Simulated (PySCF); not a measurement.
The PySCF input:
```python
from pyscf import gto, scf, mp

mol = gto.Mole()
mol.atom = '''
    C    -0.79640000    0.53010000    0.05840000
    C     0.09700000   -0.67710000   -0.14880000
    S     1.71710000   -0.49070000    0.67610000
    H    -1.76070000    0.36040000   -0.41580000
    H    -0.34760000    1.42080000   -0.37700000
    H    -0.95460000    0.70670000    1.11970000
    H    -0.33710000   -1.56940000    0.30160000
    H     0.27990000   -0.86670000   -1.20670000
    H     2.10240000    0.58600000   -0.00740000
'''
mol.basis = '6-311+g(2d,p)'
mol.spin = 2
mol.verbose = 5
mol.build()

mf = scf.UHF(mol)
mf.kernel()

pt = mp.MP2(mf, frozen=7)
pt.kernel()
print('E(MP2) = %.10f' % pt.e_tot)
```

**Question.** Predict the nuclear repulsion energy from PySCF with MP2/6-311+G(2d,p).

**Answer.** 107.6734 Eh

**Question.** Predict the number of basis functions from MP2/6-311+G(2d,p).

**Answer.** 125

**Question.** Give the SCF-reference <S^2> at the level MP2/6-311+G(2d,p).

**Answer.** 2.020

The run is a triplet of ethanethiol, whose ground state is a singlet. The <S^2> belongs to the triplet state on which the SCF converged, which isn't shown to be the lowest triplet; the nuclear repulsion and the number of basis functions don't depend on the state.
